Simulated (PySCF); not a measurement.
Isomers of C9H6N (doublet state), one GFN2-xTB conformer each. Single-point energies are computed at B3LYP/pcH-1 (PySCF, gas phase, no added dispersion term), electronic only. GFN2-xTB treats the open shell by occupation alone, and not every SCF solution was tested for stability.

```csv
SMILES,GFN2-xTB relative energy (kJ/mol)
C=C[C](C#N)C#CC#CC,0.0
C=[C]C1=C[C@@H]2C(C#N)=C[C@H]12,43.1
[H]/[C]=C\C1=C[C@@H]2C(C#N)=C[C@H]12,134.8
```

Conformers: `[CH2:1]=[CH:2][C:3]([C:4]#[N:5])[C:6]#[C:7][C:8]#[C:9][CH3:10]` (doublet state) with C1–C2–C3–C4 0°; `[H]/[C:1]=[CH:2]\[C:3]1=[CH:4][C@@H:5]2[C:6]([C:7]#[N:8])=[CH:9][C@H:10]12` (doublet state) with C1–C2–C3–C4 178°.

Problem. What does B3LYP/pcH-1 give for the same structures?

Solution. 
| SMILES | B3LYP/pcH-1 E (Eh) | B3LYP/pcH-1 (kJ/mol) | GFN2-xTB (kJ/mol) | point group |
| --- | --- | --- | --- | --- |
| C=C[C](C#N)C#CC#CC | -401.17655 | 0.0 | 0.0 | – |
| C=[C]C1=C[C@@H]2C(C#N)=C[C@H]12 | -401.13028 | 121.5 | 43.1 | C1 |
| [H]/[C]=C\C1=C[C@@H]2C(C#N)=C[C@H]12 | -401.10475 | 188.5 | 134.8 | C1 |

Both levels put the same isomer lowest; measured from each level's own lowest isomer, the values differ by up to 78.4 kJ/mol (C=[C]C1=C[C@@H]2C(C#N)=C[C@H]12: 43.1 against 121.5). As drawn, the highest has a four-membered ring, which the lowest lacks.

Run times: 3 timed runs behind this (inputs of 16 atoms) needed 1.7 to 1.9 min of wall time each, on one thread of Arm Neoverse V1. The hosts were shared with other jobs, which can slow a run.
